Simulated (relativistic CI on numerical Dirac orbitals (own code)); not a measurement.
Inner-shell lines of Og LXXXVI

Method of calculation: Dirac-Coulomb-Breit CI, orbitals from a KLI potential per configuration, QED by a radiative potential, unscaled Slater integrals (own radial code, finite nucleus).

CI space (outside the closed core 1s2 2s2 3s2 3p6 3d10): 2p⁶4s²4p³, 2p⁵4s²4p³4d, 2p⁵4s²4p³5s, 2p⁵4s²4p³5d, 2p⁶4s4p⁴, 2p⁵4s4p⁴5s. Levels of other configurations are missing.

The table holds the strongest lines. The upper levels have an inner-shell vacancy. Auger decay, open to those above the ionisation limit, is not computed, and radiative decays to configurations outside the model are missing too. Absolute energies can be off by a few tenths of a per cent, so close lines can change order. LS names give the leading component, which can be well under half, for lower levels too. Brackets number the levels in order of energy.

| λ (Å) | Upper | Lower | A (s⁻¹) | gA (s⁻¹) |
| --- | --- | --- | --- | --- |
| 0.412161 | 2p⁵4s²4p³4d ²D5/2 [34] | 2p⁶4s²4p³ ²P°3/2 [1] | 3.46e+15 | 2.08e+16 |
| 0.412056 | 2p⁵4s²4p³4d ⁴P5/2 [89] | 2p⁶4s²4p³ ⁴S°3/2 [2] | 3.90e+15 | 2.34e+16 |
| 0.412046 | 2p⁵4s²4p³4d ²F7/2 [93] | 2p⁶4s²4p³ ²D°5/2 [3] | 2.50e+15 | 2.00e+16 |
| 0.411929 | 2p⁵4s²4p³4d ²P3/2 [38] | 2p⁶4s²4p³ ²P°3/2 [1] | 3.77e+15 | 1.51e+16 |
| 0.411894 | 2p⁵4s²4p³4d ²D5/2 [100] | 2p⁶4s²4p³ ²D°5/2 [3] | 1.71e+15 | 1.02e+16 |
| 0.411848 | 2p⁵4s²4p³4d ²P3/2 [96] | 2p⁶4s²4p³ ⁴S°3/2 [2] | 2.11e+15 | 8.43e+15 |
| 0.411804 | 2p⁵4s²4p³4d ²D3/2 [113] | 2p⁶4s²4p³ ²P°1/2 [4] | 2.44e+15 | 9.77e+15 |
| 0.411782 | 2p⁵4s²4p³4d ²F7/2 [107] | 2p⁶4s²4p³ ²D°5/2 [3] | 1.05e+15 | 8.39e+15 |
| 0.378481 | 2p⁵4s²4p³5d ²F7/2 [275] | 2p⁶4s²4p³ ²D°5/2 [3] | 1.10e+15 | 8.79e+15 |
| 0.378447 | 2p⁵4s²4p³5d ²D5/2 [276] | 2p⁶4s²4p³ ²D°5/2 [3] | 1.63e+15 | 9.80e+15 |
| 0.278785 | 2p⁵4s²4p³4d ²D3/2 [362] | 2p⁶4s²4p³ ²P°3/2 [1] | 2.70e+15 | 1.08e+16 |
| 0.278759 | 2p⁵4s²4p³4d ²D5/2 [364] | 2p⁶4s²4p³ ²P°3/2 [1] | 3.85e+15 | 2.31e+16 |
| 0.278704 | 2p⁵4s²4p³4d ²D3/2 [383] | 2p⁶4s²4p³ ²P°1/2 [4] | 2.16e+15 | 8.65e+15 |
| 0.278681 | 2p⁵4s²4p³4d ²D3/2 [380] | 2p⁶4s²4p³ ⁴S°3/2 [2] | 3.44e+15 | 1.38e+16 |
| 0.278681 | 2p⁵4s²4p³4d ²F7/2 [382] | 2p⁶4s²4p³ ²D°5/2 [3] | 3.57e+15 | 2.85e+16 |
| 0.27858 | 2p⁵4s²4p³4d ²D5/2 [384] | 2p⁶4s²4p³ ²D°5/2 [3] | 2.11e+15 | 1.27e+16 |
| 0.278522 | 2p⁵4s²4p³4d ²D5/2 [384] | 2p⁶4s²4p³ ⁴S°3/2 [2] | 1.81e+15 | 1.09e+16 |
| 0.262302 | 2p⁵4s²4p³5d ²D5/2 [431] | 2p⁶4s²4p³ ²P°3/2 [1] | 1.83e+15 | 1.10e+16 |
| 0.262257 | 2p⁵4s²4p³5d ²F7/2 [479] | 2p⁶4s²4p³ ²D°5/2 [3] | 1.05e+15 | 8.39e+15 |
| 0.262229 | 2p⁵4s²4p³5d ²F5/2 [477] | 2p⁶4s²4p³ ⁴S°3/2 [2] | 1.42e+15 | 8.53e+15 |

Time and hardware: the run behind this took 2.2 s of wall time on one thread (processor not recorded).
